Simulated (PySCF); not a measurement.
# Structure from NMR data

Molecular formula: C4H5BF2. Simulated spectra:

1H NMR (500 MHz, computed): δ 7.56 (m, 1H), 7.12 (m, 1H), 5.91 (dq, J = 11.3, 1.5 Hz, 1H), 5.79 (m, 1H), 5.49 (dtq, J = 14.7, 9.2, 1.3 Hz, 1H).

13C{1H} NMR (computed): δ 168.9 (CH, t, J = 10.1 Hz), 144.6 (CH), 136.2 (CH2), 121.3 (CH, t, J = 38.3 Hz).

Calculated, not measured (PySCF): J couplings at B3LYP/pcJ-1 (spin–dipole term only in couplings to heteroatoms), PBE0-D3(BJ)/def2-SVP structure, shielding tensors at PBE0/pcSseg-1 (GIAO). Rapidly exchanging positions averaged, relativity neglected, single conformer, no solvent.

Shifts are taken against calculated references (same method and geometry level): TMS for 1H, 13C.

Deduce the structure.

Answers


1. 4 carbon signals for 4 carbons: no two carbons are equivalent.
2. Carbon types of the structure: 3 × CH, 1 × CH2, which accounts for all hydrogens.
3. δC 168.9, 144.6, 121.3: alkene CH.
4. δC 136.2: terminal =CH2 carbon; as expected for a trigonal carbon in a double bond.
5. δH 7.56, 7.12, 5.49: hydrogen on an alkene CH; a vinylic proton, deshielded by the sp2 carbon and the C=C anisotropy.
6. δH 5.91, 5.79: hydrogen on a terminal =CH2 carbon; olefinic region.

Structure: `C(=C/C=C)/B(F)F`.

The shifts were computed for this structure.

A carbon bonded to boron is broadened by the quadrupolar boron nucleus and is often missing from a measured spectrum. C–F couplings over four or more bonds (about 3 Hz to the para carbon of a fluoroarene) are left out. Multiplet labels drop couplings under 1 Hz and merge nearly equal ones. Unscaled 3J(H,H) at this level run about 10 % above measured values. Shifts are as computed. Against solution values, carbons near 30 ppm lie about +2 ppm off and those near 130 ppm about +5 ppm. Of 1211 compounds with measured shifts, 218 miss one by over three times the rms of a fit or turn the order of signals round; such compounds aren't used in these exercises.

Wall-clock times with 12 atoms in the input: PBE0/pcSseg-1 NMR shielding, 9.7 s; B3LYP/pcJ-1 indirect spin-spin coupling, 28 s. They ran on one thread (processor not recorded). The times give a sense of scale, and aren't a controlled comparison.
